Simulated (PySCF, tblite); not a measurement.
Isomers of C6H12NO (doublet state). Method: GFN2-xTB as coded in tblite; computed harmonic values from a numerical Hessian at the method's own geometry, unscaled. Against measured fundamentals such values can be off by several per cent, at times by over 20. One conformer each. Open shells enter through the occupations alone, without spin polarisation, and single modes of such species can be off by tens of per cent.

Electronic energies: B3LYP/pcH-1 single points on the GFN2-xTB geometries (PySCF, gas phase).

```tsv
SMILES	electronic energy, lowest = 0 (kcal/mol)
CO[C@H]1CCC[CH]N1	19.1
C[C](C)CCNC=O	1.6
C[CH]C(=O)N(C)CC	0.0
[CH2][C@@H](C)C(=O)N(C)C	12.3
C[CH]C(C)(C)NC=O	4.8
```

Task: How do GFN2-xTB zero-point energies change the relative energies?

Result: 
| SMILES | ZPE (kcal/mol) | of it from modes above 1550 cm⁻¹ | electronic (kcal/mol) | with ZPE, lowest = 0 (kcal/mol) | lowest mode (cm⁻¹) | rings |
| --- | --- | --- | --- | --- | --- | --- |
| C[CH]C(=O)N(C)CC | 106.2 | 53.8 | 0.0 | 0.0 | 51 | 0 |
| C[C](C)CCNC=O | 106.0 | 53.8 | 1.6 | 1.5 | 29 | 0 |
| C[CH]C(C)(C)NC=O | 105.8 | 54.6 | 4.8 | 4.4 | 50 | 0 |
| [CH2][C@@H](C)C(=O)N(C)C | 105.6 | 54.4 | 12.3 | 11.7 | 43 | 0 |
| CO[C@H]1CCC[CH]N1 | 108.2 | 51.2 | 19.1 | 21.2 | 63 | 1 |

The zero-point energies span 2.6 kcal/mol, from `[CH2][C@@H](C)C(=O)N(C)C` to `CO[C@H]1CCC[CH]N1`. The order is unchanged.

Task: And how do the electronic energies of GFN2-xTB itself compare?

Result: `C[CH]C(=O)N(C)CC` 0.0; `C[C](C)CCNC=O` 9.9; `C[CH]C(C)(C)NC=O` 12.0; `[CH2][C@@H](C)C(=O)N(C)C` 12.7; `CO[C@H]1CCC[CH]N1` 9.5 kcal/mol, lowest = 0. Against the energies above, taken from the same isomer `C[CH]C(=O)N(C)CC`, the largest difference is 9.6 kcal/mol.

Task: What do entropy and thermal enthalpy add at 298.15 K and 1 bar (rigid rotor, harmonic oscillator, one conformer each)?

Result: 
```csv
SMILES,point group,symmetry number,S (cal/(mol K)),H − H(0) (kcal/mol),ZPE + H − H(0) − TS (kcal/mol)
C[CH]C(=O)N(C)CC,C1,1,101.4,7.18,83.1
C[C](C)CCNC=O,C1,1,106.5,7.35,81.6
C[CH]C(C)(C)NC=O,C1,1,98.5,7.10,83.5
[CH2][C@@H](C)C(=O)N(C)C,C1,1,101.6,7.38,82.6
CO[C@H]1CCC[CH]N1,C1,1,91.4,6.02,87.0
```

S holds R ln(2S + 1) for the spin.

Wall times with 20 atoms in the input: PySCF (5 runs), 59 s to 2.2 min each. They ran on one thread of Arm Neoverse V1 or Intel Xeon 6975P-C. Each time covers all that its run computed. The hosts were shared with other jobs.
